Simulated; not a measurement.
Results of a calculation; reference values are marked as such.
Bk+, 96 electrons, occupied as [Hg] 5f9 6p(up 3, down 3) 7s1. Code: a radial shooting solver on a logarithmic mesh with Libxc functionals. Model: scalar-relativistic Kohn-Sham, LDA (Slater exchange, Perdew-Wang correlation), spin-polarised, spherical densities, finite nucleus; open shells are filled with parallel spins first (spin-orbit coupling, left out, can overturn this in heavy ions); Fermi nuclear charge, rms radius 5.82 fm (estimated from 0.836 A^(1/3) + 0.57 fm).

Unscreened Slater integrals over Kohn-Sham orbitals (eV). They are taken over the spin-up orbitals.

integral,value
"F0(7s,7s)",6.9167
"F0(7s,5f)",8.7085
"G3(7s,5f)",0.54036
"F0(7s,6p)",8.4485
"G1(7s,6p)",0.89463
"F0(7s,6s)",8.6556
"G0(7s,6s)",0.33332
"F0(5f,5f)",20.422
"F2(5f,5f)",9.9532
"F4(5f,5f)",6.4422
"F6(5f,5f)",4.7105
"F0(5f,6p)",16.419
"F2(5f,6p)",7.2401
"G2(5f,6p)",4.9011
"G4(5f,6p)",3.5712
"F0(5f,6s)",19.129
"G3(5f,6s)",6.0421
"F0(6p,6p)",14.635
"F2(6p,6p)",7.9585
"F0(6p,6s)",16.139
"G1(6p,6s)",9.8384
"F0(6s,6s)",18.454

Derived for the open shells (J is the average intra-shell exchange parameter used in DFT+U). 5f: F4/F2 = 0.647, F6/F2 = 0.473, J = (286 F2 + 195 F4 + 250 F6)/6435 = 0.8206 eV.

The calculation behind this took 0.48 s (wall time) on one thread (processor not recorded).
